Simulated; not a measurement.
Reactions of CH₈GeOSi (`C[SiH2][O][GeH3]`).

Calculated with an electronic-structure code (gas phase, PBE0-D4/def2-TZVP geometries, no zero-point term in ΔE). CCSD(T)/CBS is the MP2 limit (def2-TZVPP, def2-QZVPP) plus CCSD(T) − MP2 in def2-TZVPP, frozen cores. This one scheme is used for every species. For Ge outer-core shells are correlated without core-valence functions, which leaves a few kJ/mol of doubt a bond. Scalar relativity is left out up to krypton. Each species was taken in one conformer, which may not be the lowest.

(1) Order these by ΔE at CCSD(T)/CBS, lowest first. (Best estimate.)
A. `C[SiH2][O][GeH3]` + `O[SiH](F)F` → `F[SiH](F)[O][GeH3]` + `C[SiH2]O`
B. `C[SiH2][O][GeH3]` + `Cl[SiH2][NH][GeH2][Cl]` → `C[N]([SiH2]Cl)[GeH2][Cl]` + `[SiH3][O][GeH3]`
C. `C[SiH2][O][GeH3]` + `CC(=O)F` → `F[SiH2][O][GeH3]` + `CC(C)=O`
D. `C[SiH2][O][GeH3]` + `NC(N)O` → `CNC(N)O` + `[SiH3][O][GeH3]`
E. `C[SiH2][O][GeH3]` + `OCO` → `C[SiH2]C(O)O` + `[OH][GeH3]`
F. `C[SiH2][O][GeH3]` + `B[SiH2][SiH3]` → `[SiH3][SiH2][BH][GeH3]` + `C[SiH2]O`
G. `C[SiH2][O][GeH3]` + `[SiH3]S` → `C[SiH2][SiH2]S` + `[OH][GeH3]`
H. `C[SiH2][O][GeH3]` + `CBC([SiH3])Cl` → `C[SiH2][O][GeH2][CH3]` + `BC([SiH3])Cl`

Largest T1 diagnostic: 0.014, for `[SiH3][SiH2][BH][GeH3]`.

Results:

(1) C (-31.8 kcal/mol), A (-0.6 kcal/mol), H (+3.1 kcal/mol), F (+7.6 kcal/mol), D (+17.7 kcal/mol), B (+20.8 kcal/mol), G (+25.7 kcal/mol), E (+32.8 kcal/mol).

Wall times of runs on species here (6 to 15 atoms): PBE0-D4/def2-TZVPP single point (22 runs), 0.4 to 7.5 s each on 2 to 4 threads, plus one NVIDIA H100 GPU for 3 of the runs; PBE0-D4/def2-TZVP vibrational analysis (14 runs), 11 s to 4.4 min each on 2 to 4 threads. They ran on various AMD EPYC, Arm Neoverse and Intel Xeon processors (where recorded). Some hosts and some GPUs were shared with other jobs. The program was a development build.
